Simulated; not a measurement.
Cm3+, configuration [Rn] 5f7. Method: Dirac Kohn-Sham, PBE, spin-unpolarised, spherical densities, finite nucleus; open shells are shared between the two j in proportion to 2j + 1; Fermi nuclear charge, rms radius 5.8153 fm; computed with a radial shooting solver on a logarithmic mesh with Libxc functionals.

Unscreened Slater integrals over Kohn-Sham orbitals (eV). Large and small components are both included. Empty in this configuration: 6d3/2.

F0(5f7/2,5f7/2): 20.357
F2(5f7/2,5f7/2): 10.055
F4(5f7/2,5f7/2): 6.5370
F6(5f7/2,5f7/2): 4.7882
F0(5f7/2,5f5/2): 20.622
F2(5f7/2,5f5/2): 10.192
F4(5f7/2,5f5/2): 6.6298
G2(5f7/2,5f5/2): 10.178
G4(5f7/2,5f5/2): 6.6226
G6(5f7/2,5f5/2): 4.8527
F0(5f7/2,6p3/2): 16.112
F2(5f7/2,6p3/2): 7.0925
G2(5f7/2,6p3/2): 4.6297
G4(5f7/2,6p3/2): 3.4249
F0(5f7/2,6p1/2): 17.806
G4(5f7/2,6p1/2): 4.5560
F0(5f7/2,6d3/2): 12.626
F2(5f7/2,6d3/2): 4.4204
G3(5f7/2,6d3/2): 2.0089
G5(5f7/2,6d3/2): 1.5131
F0(5f5/2,5f5/2): 20.897
F2(5f5/2,5f5/2): 10.342
F4(5f5/2,5f5/2): 6.7330
F0(5f5/2,6p3/2): 16.227
F2(5f5/2,6p3/2): 7.0335
G2(5f5/2,6p3/2): 4.4505
G4(5f5/2,6p3/2): 3.3137
F0(5f5/2,6p1/2): 17.965
G2(5f5/2,6p1/2): 6.1593
F0(5f5/2,6d3/2): 12.680
F2(5f5/2,6d3/2): 4.3331
G1(5f5/2,6d3/2): 2.5024
G3(5f5/2,6d3/2): 1.8976
F0(6p3/2,6p3/2): 14.261
F2(6p3/2,6p3/2): 7.8269
F0(6p3/2,6p1/2): 15.197
G2(6p3/2,6p1/2): 7.7632
F0(6p3/2,6d3/2): 11.810
F2(6p3/2,6d3/2): 5.9132
G1(6p3/2,6d3/2): 6.8643
G3(6p3/2,6d3/2): 4.3040
F0(6p1/2,6p1/2): 16.446
F0(6p1/2,6d3/2): 12.247
G1(6p1/2,6d3/2): 5.3809
F0(6d3/2,6d3/2): 10.409
F2(6d3/2,6d3/2): 5.6072

Time and hardware: the calculation behind this took 0.19 s of wall time on one thread of AMD EPYC 7R43. The host was shared, so the time is rough.
